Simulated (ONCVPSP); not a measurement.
Building the ONCV potential for aluminium (Al) (LDA (Perdew-Wang 92), non-relativistic).

ONCVPSP 4.0.1 was run on this input:

```
# ATOM AND REFERENCE CONFIGURATION
# atsym  z   nc   nv     iexc    psfile
  Al 13.00    3    1  -001012      upf
#
#   n    l    f
    1    0    2.00
    2    0    2.00
    2    1    6.00
    3    0    2.00
#
# PSEUDOPOTENTIAL AND OPTIMIZATION
# lmax
    1
#
#   l,   rc,      ep,       ncon, nbas, qcut
    0    1.60    0.00    4    8    3.50
    1    1.40    0.11    4    7    5.80
#
# LOCAL POTENTIAL
# lloc, lpopt,  rc(5),   dvloc0
    1    5    1.40    0.00
#
# VANDERBILT-KLEINMAN-BYLANDER PROJECTORs
# l, nproj, debl
    0    2    2.70
    1    0    1.00
#
# MODEL CORE CHARGE
# icmod, fcfact, rcfact
    3    1.75    1.40
#
# LOG DERIVATIVE ANALYSIS
# epsh1, epsh2, depsh
   -2.00    5.00    0.02
#
# OUTPUT GRID
# rlmax, drl
    6.00    0.01
#
# TEST CONFIGURATIONS
# ncnf
    4
# nvcnf
#   n    l    f
    2
    3    0    2.00
    3    1    1.00
#
    1
    3    0    1.00
#
    2
    3    0    2.00
    3    1    0.50
#
    2
    3    0    0.00
    3    1    3.00
#
```

Command:

```bash
oncvpspnr.x < Al.dat > Al.out
```

The program printed (shortened: citation, most of the input echo, consistency checks and plot data are left out):

```
ONCVPSP  (Optimized Norm-Conservinng Vanderbilt PSeudopotential)
scalar-relativistic version 4.0.1

#   n    l    f        energy (Ha)
    1    0    2.00    -5.5469047E+01
    2    0    2.00    -4.2420196E+00
    2    1    6.00    -2.8716374E+00
    3    0    2.00    -5.4719689E-01

Reference configufation results
  iterations    26
  all-electron total energy (Ha)   -2.41096022D+02

Begin loop to  construct optimized pseudo wave functions
and semi-local pseudopoentials for all angular momenta

   Wellstate for l =  0  n =  5
     eigenvalue =   2.1528
     asymptotic potential =   2.6528
     half-point radius =  3.4429

Calculating optimized projector #   1

 for l=   0

    Fraction of norm inside rc  0.183231
    Optimizing pswf for qcut=   3.51 a_B^-1,  ecut=   6.15 Ha
    Residual kinetic energy error=  7.30D-04 Ha

    Energy error per electron        Cutoff
         Ha          eV             Ha
         0.01000     0.27211        3.62
         0.00100     0.02721        5.84
         0.00010     0.00272       34.34
         0.00001     0.00027       68.32

Calculating optimized projector #   2

 for l=   0

    Fraction of norm inside rc  0.100150
    Optimizing pswf for qcut=   3.51 a_B^-1,  ecut=   6.15 Ha
    Residual kinetic energy error=  3.25D-02 Ha

    Energy error per electron        Cutoff
         Ha          eV             Ha
         0.01000     0.27211       15.22
         0.00100     0.02721       83.26
         0.00010     0.00272       96.98
         0.00001     0.00027      129.94

   Wellstate for l =  1  n =  4
     eigenvalue =   0.1100
     asymptotic potential =   0.6100
     half-point radius =  7.0213

Calculating optimized projector #   1

 for l=   1

    Fraction of norm inside rc  0.045853
    Optimizing pswf for qcut=   5.79 a_B^-1,  ecut=  16.77 Ha
    Residual kinetic energy error=  3.02D-03 Ha

    Energy error per electron        Cutoff
         Ha          eV             Ha
         0.01000     0.27211        3.10
         0.00100     0.02721       39.59
         0.00010     0.00272       73.22
         0.00001     0.00027      101.28

Construct Vanderbilt / Kleinmman-Bylander projectors

B matrix Hermiticity error, ll=   0
   1   2   -7.0571E-08

  Orthonormal projector coefficients  7.3936E+01  7.4283E+00

Model core correction analysis
  based on d2Exc/dn_idn_j

d2excae - all-electron derivatives

   -4.544883D-02

d2excps - pseudofunction derivatives with no core correction

   -5.341637D-02

rms 2nd derivative error    7.967535E-03

rmatch, rhocmatch    1.4200    0.3218

Teter function model core charge with specified parameters

d2excps - pseudofunction derivatives with core correction

   -4.928831D-02

rms 2nd derivative error    3.839473E-03

Pseudoatom total energy   -1.746591

Diagnostic tests using Vanderbilt-Kleinman-Bylander pseudopotentials
  1 or more projectors used as specified by nproj input data

   l    rcore       rmatch      e in        delta e   norm test  slope test

   0   1.6004289   1.6490213  -0.5471969  -0.0000000   0.9999999   1.0000001
   0   1.6004289   1.6490213   2.1528031  -0.0000004   1.0000003   1.0000003

   1   1.4030747   1.4456751   0.1100000  -0.0000001   1.0000000   1.0000000

 Testing for bound ghosts
   n   l    E NL Schr. Eq   E Basis Diag.   E Cutoff

   1   0       -0.547197       -0.526440    101.35

 Testing for highly-localized positive-energy ghosts
       l    <radius>/rc     E Basis Diag.   E Cutoff

       0        0.949021        5.487235    101.35  WARNING - GHOST(+)

       0        0.634298       30.875962    101.35  WARNING - GHOST(+)

       0        0.345387       58.717726    101.35  WARNING - GHOST(+)

       0        0.603875      126.044225    101.35  WARNING - GHOST(+)

Test configuration 0

   n   l     f        eae           eps        diff
   1   0  2.0000  -55.46904714
   2   0  2.0000   -4.24201955
   2   1  6.0000   -2.87163741
   3   0  2.0000   -0.54719689   -0.54719691   -2.24D-08

    Total energies and differences
      AE_ref= -2.41096022D+02  AE_tst= -2.41096022D+02  dif=  0.00D+00
      PS_ref= -1.74659120D+00  PS_tst= -1.74659120D+00  dif= -2.22D-16
      PSP excitation error=  2.22D-16

Test configuration 1

   n   l     f        eae           eps        diff
   1   0  2.0000  -55.15579831
   2   0  2.0000   -3.93454185
   2   1  6.0000   -2.56374213
   3   0  2.0000   -0.28688927   -0.28657343    3.16D-04
   3   1  1.0000   -0.10258739   -0.10396783   -1.38D-03

    Total energies and differences
      AE_ref= -2.41096022D+02  AE_tst= -2.41311032D+02  dif= -2.15D-01
      PS_ref= -1.74659120D+00  PS_tst= -1.96343015D+00  dif= -2.17D-01
      PSP excitation error=  1.83D-03

Test configuration 2

   n   l     f        eae           eps        diff
   1   0  2.0000  -55.93362058
   2   0  2.0000   -4.69254305
   2   1  6.0000   -3.32214002
   3   0  1.0000   -0.87776116   -0.87540310    2.36D-03

    Total energies and differences
      AE_ref= -2.41096022D+02  AE_tst= -2.40385444D+02  dif=  7.11D-01
      PS_ref= -1.74659120D+00  PS_tst= -1.03691938D+00  dif=  7.10D-01
      PSP excitation error=  9.07D-04

Test configuration 3

   n   l     f        eae           eps        diff
   1   0  2.0000  -55.29922058
   2   0  2.0000   -4.07597140
   2   1  6.0000   -2.70533389
   3   0  2.0000   -0.40985442   -0.40991259   -5.82D-05
   3   1  0.5000   -0.21270705   -0.21460658   -1.90D-03

    Total energies and differences
      AE_ref= -2.41096022D+02  AE_tst= -2.41232876D+02  dif= -1.37D-01
      PS_ref= -1.74659120D+00  PS_tst= -1.88443964D+00  dif= -1.38D-01
      PSP excitation error=  9.95D-04

Test configuration 4

   n   l     f        eae           eps        diff
   1   0  2.0000  -55.28230235
   2   0  2.0000   -4.05860686
   2   1  6.0000   -2.68666518
   3   1  3.0000   -0.14478001   -0.14586739   -1.09D-03

    Total energies and differences
      AE_ref= -2.41096022D+02  AE_tst= -2.40927560D+02  dif=  1.68D-01
      PS_ref= -1.74659120D+00  PS_tst= -1.58382674D+00  dif=  1.63D-01
      PSP excitation error=  5.70D-03
```

oncvpspnr.x prints “scalar-relativistic version” in its banner although the run is non-relativistic.

The run took about 2.4 s on one core of a shared server CPU.
